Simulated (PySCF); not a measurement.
HNaO (SMILES [OH][Na]), singlet, at a GFN2-xTB geometry (such geometries of metal compounds can be far from the true shape).

Here is a job for PySCF.
```python
from pyscf import gto, scf, dft

mol = gto.M(
    atom='''
Na   -0.60708701   -0.34567032   -0.49916222
O     0.68596288    0.34473088    0.56471073
H     1.19025406    1.04452643    0.97309857
''',
    basis='def2-sv(p)',
    verbose=4,
)

mf = dft.RKS(mol)
mf.xc = 'tpss'
mf.kernel()
mf.analyze()
```

Question: What is the computed nuclear repulsion energy (TPSS/def2-SV(P) in PySCF)?

Answer: 32.2967 Eh

Question: Give the dipole moment at the level TPSS/def2-SV(P).

Answer: 5.15 D

Question: Give the HOMO-LUMO gap at the level TPSS/def2-SV(P).

Answer: 2.03 eV
